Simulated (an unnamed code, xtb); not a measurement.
System: HfH2, net charge 0, triplet state. This is an excited triplet: at this geometry the singlet lies 0.35 eV lower at CCSD(T)/CBS(def2-TZVPPD,def2-QZVPPD). SMILES: [HfH2]

Atoms: Hf1, H2, H3. Bonds: Hf1-H2, Hf1-H3.

Optimised bond lengths (Å) and angles (degrees) at several levels: GFN-FF with xtb; GFN1-xTB with xtb; HF/def2-TZVP with the unnamed code; PBE/def2-TZVP with the unnamed code; r2SCAN/def2-TZVP with the unnamed code.

```csv
coordinate,GFN-FF,GFN1-xTB,HF/def2-TZVP,PBE/def2-TZVP,r2SCAN/def2-TZVP
Hf1-H2,1.739,1.753,1.904,1.864,1.863
H2-Hf1-H3,180.0,180.0,126.8,118.8,120.8
```
